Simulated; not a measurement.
`B[SiH2]C=N` + `BS` → `BSB` + `N=C[SiH3]` at 500 K and 1 bar (cleavage of the B–Si bond).

Program: an electronic-structure code. Geometries: PBE0-D4/def2-TZVP. ΔE: electronic, gas phase. CCSD(T)/CBS is the MP2 limit (def2-TZVPP, def2-QZVPP) plus CCSD(T) − MP2 in def2-TZVPP, frozen cores. This one scheme is used for every species. Each species was taken in one conformer, which may not be the lowest.

```json
{"species": "`B[SiH2]C=N`", "CCSD(T)/CBS energy (Eh)": "-410.16185", "H − E (kJ/mol)": "221.5", "S (J/(mol·K))": "389.9"}
{"species": "`BS`", "CCSD(T)/CBS energy (Eh)": "-424.38198", "H − E (kJ/mol)": "102.0", "S (J/(mol·K))": "273.9"}
{"species": "`BSB`", "CCSD(T)/CBS energy (Eh)": "-449.77944", "H − E (kJ/mol)": "145.4", "S (J/(mol·K))": "316.4"}
{"species": "`N=C[SiH3]`", "CCSD(T)/CBS energy (Eh)": "-384.79808", "H − E (kJ/mol)": "178.1", "S (J/(mol·K))": "332.3"}
```

H − E and S are ideal-gas, rigid-rotor, harmonic terms from PBE0-D4/def2-TZVP, for one conformer and one mirror image of each species. 1 Eh = 2625.50 kJ/mol, R = 8.31446 J/(mol·K).

Q: By hand: ΔE, ΔH, ΔS and ΔG.

A: ΔE = (-449.77944) + (-384.79808) − (-410.16185) − (-424.38198) = -0.03369 Eh = -88.5 kJ/mol. Δ(H − E) = 145.4 + 178.1 − 221.5 − 102.0 = 0.0, so ΔH = -88.5 kJ/mol. ΔS = 316.4 + 332.3 − 389.9 − 273.9 = -15.1 J/(mol·K). ΔG = -88.5 − 500 × (-15.1)/1000 = -81.0 kJ/mol.

Q: By hand: the equilibrium constant, and the temperature at which ΔG would vanish if ΔH and ΔS stayed fixed.

A: log₁₀ K = −ΔG/(RT ln 10) = 8.5. ΔG = 0 at ΔH/ΔS = 5861 K, far beyond where these terms or the molecules hold.

ΔH outweighs TΔS. A doubt of 5 kJ/mol in ΔE shifts log₁₀ K by 0.5 here. Other conformers and mirror images would add mixing entropy, several J/(mol·K) or more a flexible species. These are equilibria of isolated gas molecules and say nothing of rates. Largest T1 diagnostic: 0.015 (customary marks: 0.02 for closed shells, 0.045 for open ones).

Wall-clock times of runs on species here (5 to 10 atoms): PBE0-D4/def2-TZVPP single point (4 runs), 0.55 to 2.6 s each; MP2/def2-QZVPP single point (3 runs), 8.5 to 21 s each; CCSD(T)/def2-QZVPP single point, 12 s; CCSD(T)/def2-TZVPP single point (4 runs), 1.5 to 63 s each; PBE0-D4/def2-TZVP relaxation (4 runs), 4.1 to 77 s each; PBE0-D4/def2-TZVP vibrational analysis (4 runs), 8 s to 2 min each. They ran on 2 threads of various AMD EPYC and Arm Neoverse processors. The hosts were shared with other jobs. The program was a development build.
